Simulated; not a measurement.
`CC[CH2][Zn][CH3]` + GeH₄ → `[CH3][Zn][CH2][CH2][GeH3]` + CH₄  (formal exchange of groups at a C–C bond)

Program: an electronic-structure code. Geometries: PBE0-D4/def2-TZVP. ΔE: electronic, gas phase. CCSD(T)/CBS adds triple-zeta CCSD(T) − MP2 to the extrapolated MP2 energy (def2 sets, frozen cores). This one scheme is used for every species. DFT in def2-TZVPP. For Ge outer-core shells are correlated without core-valence functions, which leaves a few kJ/mol of doubt a bond. Scalar relativity is left out up to krypton. Each species was taken in one conformer, which may not be the lowest.

`CC[CH2][Zn][CH3]`:

```xyz
15

C     0.420    1.701    1.018
C    -0.990    1.277    0.640
C    -1.052    0.500   -0.673
Zn    0.035   -1.128   -0.730
C     1.102   -2.754   -0.795
H     0.436    2.293    1.936
H     1.067    0.831    1.176
H     0.873    2.302    0.225
H    -1.620    2.174    0.577
H    -1.414    0.677    1.453
H    -0.724    1.146   -1.497
H    -2.088    0.228   -0.906
H     0.983   -3.339    0.120
H     0.808   -3.387   -1.637
H     2.164   -2.521   -0.907
```

GeH₄:

```xyz
5

Ge    0.000    0.000    0.000
H     1.077    0.088   -1.088
H    -0.970   -1.141   -0.332
H    -0.772    1.324    0.064
H     0.664   -0.272    1.356
```

`[CH3][Zn][CH2][CH2][GeH3]`:

Cartesian coordinates in Å:
```
C -0.442 -0.951 2.886
Zn -0.048 0.199 1.370
C 0.341 1.403 -0.131
C -0.261 0.995 -1.478
Ge 0.346 -0.783 -2.025
H 0.199 -1.836 2.878
H -0.285 -0.430 3.834
H -1.481 -1.291 2.860
H 1.432 1.481 -0.217
H -0.002 2.407 0.147
H -0.006 1.703 -2.274
H -1.353 0.961 -1.435
H -0.006 -1.776 -0.890
H -0.310 -1.276 -3.329
H 1.877 -0.805 -2.198
```

CH₄:

Cartesian coordinates in Å:
```
C 0.000 0.000 0.000
H 1.015 -0.040 0.394
H -0.458 0.950 0.273
H -0.585 -0.819 0.419
H 0.028 -0.091 -1.085
```

```
         level  ΔE (kcal/mol)
     r2SCAN-D4           -7.2
       r2SCAN0           -6.7
MP2/def2-TZVPP           -8.4
  HF/CBS(def2)           -4.1
```

Q: What does CCSD(T)/CBS give? (Estimate.)

A: Computed: -7.9 kcal/mol. The listed levels differ from it by 0.7, 1.2, -0.5, 3.8 kcal/mol.

Largest T1 diagnostic among the species: 0.013.

At CCSD(T), def2-SVP lies +4.1 kcal/mol from the extrapolated value and def2-TZVPP +0.5 kcal/mol. In def2-TZVPP, CCSD(T) changes the Hartree–Fock value by −3.0 kcal/mol (the triples alone add −0.5 kcal/mol) and MP2 changes it by −4.0 kcal/mol.

CCSD(T)/CBS has its own doubt, a few kJ/mol and more with outer-core shells, so smaller differences from it don't rank the levels.

Wall times of runs on species here (5 to 15 atoms): CCSD(T)/def2-SVP single point (2 runs), 0.2 to 0.55 s each on 2 threads; CCSD(T)/def2-TZVPP single point (2 runs), 0.55 to 2.8 s each on 2 threads; r2SCAN-D4/def2-TZVPP single point (4 runs), 0.6 to 8.5 s each on 2 threads, plus one NVIDIA H100 GPU for 2 of the runs; PBE0-D4/def2-TZVPP single point (4 runs), 0.25 to 5.5 s each on 2 threads, plus one NVIDIA H100 GPU for 2 of the runs; PBE0-D4/def2-TZVP relaxation (4 runs), 0.85 to 27 s each on 2 threads, plus one NVIDIA H100 GPU for 2 of the runs; PBE0-D4/def2-TZVP vibrational analysis (4 runs), 1.7 s to 3.3 min each on 2 threads, plus one NVIDIA H100 GPU for 2 of the runs. The processor was AMD EPYC 7R13 (where recorded). Some hosts and some GPUs were shared, and the program was a development build.
